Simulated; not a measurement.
Reactions of `F[Si]1(F)CO1`.

Isolated molecules relaxed with PBE0-D4/def2-TZVP; ΔE leaves out vibrations. CBS: MP2 limit from def2 TZ/QZ plus the TZ coupled-cluster correction, frozen cores. This one scheme is used for every species, atoms too. DFT in def2-TZVPP. No spin–orbit coupling; open shells (•) take unrestricted orbitals. Spin–orbit coupling would lower the free atoms: a little for C, F, O, Si. Elements past krypton have def2 core potentials. For Ga, Ge, Mo, Se outer-core shells are correlated without core-valence functions, so the limit isn't a true one: a few kJ/mol of doubt a bond, and 10 to 20 or more in all where bonds break to atoms. Scalar relativity is left out up to krypton. One conformer a species, not always the lowest.

| reaction | PBE-D4 (kJ/mol) |
| --- | --- |
| `F[Si]1(F)CO1` + H₂ → `F[SiH]1CO1` + H–F | 110 |
| `F[Si]1(F)CO1` + `N=C(N)[SeH]` → `F[Si]1([SeH])CO1` + `N=C(N)F` | 60 |
| `F[Si]1(F)CO1` → C• + 2 F• + 2 H• + O• + Si• | 3023 |
| `F[Si]1(F)CO1` + `C[O][GaH][SeH]` → `CO[Si]1(F)CO1` + `[F][GaH][SeH]` | -3 |
| `F[Si]1(F)CO1` + HCl → `F[Si]1(Cl)CO1` + H–F | 34 |
| `F[Si]1(F)CO1` + `CB(N)N` → `N[Si]1(F)CO1` + `CB(N)F` | 7 |
| `F[Si]1(F)CO1` + H₂Se → `F[Si]1([SeH])CO1` + H–F | 58 |
| `F[Si]1(F)CO1` + `F[SiH2][CH2][GeH3]` → `F[Si]1([GeH3])CO1` + `FC[SiH2]F` | 201 |
| `F[Si]1(F)CO1` + `[O]=[Mo]([OH])([F])([Cl])[Cl]` → `O[Si]1(F)CO1` + `[O]=[Mo]([F])([F])([Cl])[Cl]` | 3 |
| `F[Si]1(F)CO1` + `C[O][Mo](=[O])([OH])([Cl])[Cl]` → `CO[Si]1(F)CO1` + `[O]=[Mo]([OH])([F])([Cl])[Cl]` | 50 |

Problem. Give the CCSD(T)/CBS values in the same order. (Best estimate.)

Solution. The program gave: 117, 79, 2967, 1, 42, 10, 70, 240, 13, 61 kJ/mol.

Largest T1 diagnostic: 0.024, for `C[O][Mo](=[O])([OH])([Cl])[Cl]`.

Wall-clock times of runs on species here (2 to 11 atoms): PBE-D4/def2-TZVPP single point (23 runs), 0.1 to 9.5 s each on 2 to 4 threads, plus one NVIDIA H100 GPU for one of the runs; PBE0-D4/def2-TZVP vibrational analysis (20 runs), 0.15 s to 2.8 min each on 2 to 4 threads, plus one NVIDIA H100 GPU for one of the runs. They ran on various AMD EPYC, Arm Neoverse and Intel Xeon processors (where recorded). Some hosts and some GPUs were shared, so the times are rough. The program was a development build.
